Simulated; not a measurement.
C$_{3}$H$_{4}$SSi, relaxed with RKS PBE-D4/def2-SVP from a rough embedded geometry. The force threshold is 0.03 eV/Å; the program also tests the step.

Total charge 0; spin multiplicity 1.

Start:

```xyz
9

Si   -0.416    1.251    1.169
C    -0.117   -0.500    0.357
C    -0.233   -0.991   -0.796
C     0.200   -1.450   -1.841
S     1.692   -1.026   -0.457
H    -0.023    2.311    0.129
H    -1.798    1.427    1.552
H     0.489    1.428    2.307
H     0.207   -2.450   -2.419
```

| step | energy (eV) | largest force (eV/Å) | largest move (Å) |
| --- | --- | --- | --- |
| 1 | -21861.9291 | 7.406 | 0.000 |
| 2 | -21862.7588 | 1.282 | 0.081 |
| 3 | -21862.8404 | 0.812 | 0.032 |
| 4 | -21862.8983 | 0.566 | 0.086 |
| 5 | -21862.9480 | 0.852 | 0.122 |
| 6 | -21862.9608 | 0.315 | 0.200 |
| 7 | -21862.9775 | 0.154 | 0.111 |
| 8 | -21862.9806 | 0.049 | 0.037 |
| 9 | -21862.9810 | 0.042 | 0.009 |
| 10 (rejected) | -21862.9807 | 0.071 | 0.011 |
| 11 | -21862.9812 | 0.020 | 0.005 |

End:

```xyz
9

Si   -0.338    1.282    1.126
C    -0.066   -0.344    0.275
C    -0.403   -1.015   -0.833
C     0.276   -1.508   -1.889
S     1.531   -0.990   -0.532
H    -0.017    2.464    0.250
H    -1.791    1.314    1.508
H     0.518    1.341    2.357
H     0.291   -2.544   -2.262
```

It took 22 s on 2 threads of an Arm Neoverse V1 on a shared host, with 0.13 GiB of host memory at the peak.
